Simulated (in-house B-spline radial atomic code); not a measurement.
Successive ionisation energies of mendelevium; each step leads to the configuration of the next row (after the last: [Xe] 4f14). NIST's values go from ground level to ground level; the uncertainty of those that are theory runs from under 0.1 % in few-electron ions to several per cent in heavy many-electron ones. Computed with an all-electron radial atomic-structure program (B-spline basis): non-relativistic Hartree-Fock, average of the configuration, point nuclei.

This level leaves out relativity, spin-orbit splitting included, which matters for heavy ions.

```csv
ion,configuration,ionisation energy (eV),tabulated value (eV),computed minus tabulated (eV),highest orbital,largest mean radius (bohr)
Md23+,[Xe] 4f14 5d10,668.8,659,9.8,5d,0.67282
Md24+,[Xe] 4f14 5d9,702.1,690,12.1,5d,0.66721
Md25+,[Xe] 4f14 5d8,735.8,723,12.8,5d,0.6621
Md26+,[Xe] 4f14 5d7,769.9,760,9.9,5d,0.6571
Md27+,[Xe] 4f14 5d6,?,?,?,?,?
Md28+,[Xe] 4f14 5d5,839.2,828,11.2,5d,0.64741
Md29+,[Xe] 4f14 5d4,874.5,885,-10.5,5d,0.64271
Md30+,[Xe] 4f14 5d3,?,?,?,?,?
Md31+,[Xe] 4f14 5d2,?,?,?,?,?
Md32+,[Xe] 4f14 5d1,982.4,994,-11.6,5d,0.62916
```

(1) Fill in the row of Md27+.

(2) Fill in the row of Md30+.

(3) Fill in the row of Md31+.

Answers

(1) ionisation energy (eV): 804.4; tabulated value (eV): 794; computed minus tabulated (eV): 10.4; highest orbital: 5d; largest mean radius (bohr): 0.6522.

(2) ionisation energy (eV): 910.1; tabulated value (eV): 920; computed minus tabulated (eV): -9.9; highest orbital: 5d; largest mean radius (bohr): 0.63811.

(3) ionisation energy (eV): 946.0; tabulated value (eV): 958; computed minus tabulated (eV): -12.0; highest orbital: 5d; largest mean radius (bohr): 0.63359.

Cost: 11 timed runs behind this needed 0.06 to 0.12 s of wall time each (median 0.12 s), on one thread (processor not recorded).
